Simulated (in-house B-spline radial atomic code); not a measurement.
Ionising Bk IV (Bk3+) with different functionals

Computed with a radial B-spline atomic code at the basis-set limit: four-component Dirac-Coulomb Hamiltonian, Fermi nucleus of rms radius 5.81532 fm, spin-restricted, spherical fractional occupations for the functionals. The ionisation energy is the difference of two self-consistent energies, [Rn] 5f8 → [Rn] 5f7, without Breit or QED terms; ε is the level of the shell that loses the electron (mean over j). The electron is taken from both j subshells in proportion to 2j + 1, so the result is a j average, not the step between ground levels.

Hybrids are left out here: with spherical fractional occupations of an open shell their exact exchange keeps a self-interaction that integer-occupation calculations don't have.

```
           method  rung  ΔSCF (eV)  -ε(5f) (eV)
         LDA VWN5   LDA      39.52        31.79
 relativistic LDA   LDA      39.69        31.95
         LDA PW92   LDA      39.51        31.79
LDA exchange-only   LDA      37.77        30.10
              PBE   GGA      39.25        31.53
           PBEsol   GGA      39.29        31.56
             BLYP   GGA      39.02        31.32
             RPBE   GGA      39.20        31.47
             PW91   GGA      39.32        31.60
             BP86   GGA      39.34        31.61
             AM05   GGA      39.30        31.57
             OLYP   GGA      39.57        31.79
```

Problem. How do they compare with the NIST value?

Solution. NIST lists 36.0 eV ± 0.4 (semi-empirical, ground level to ground level). Errors run from +1.77 to +3.69 eV. The correlated functionals all miss on the same side by more than they spread, so the cause is common to them (Breit-QED terms, spin polarisation, the choice among j levels, multiplet and fine-structure energies, or a listed next ion that isn't the cheapest removal here) and closeness doesn't rank the functionals.

Time and hardware: 12 timed runs behind this took 3 to 3.4 s of wall time each (median 3.2 s), on one thread (processor not recorded).
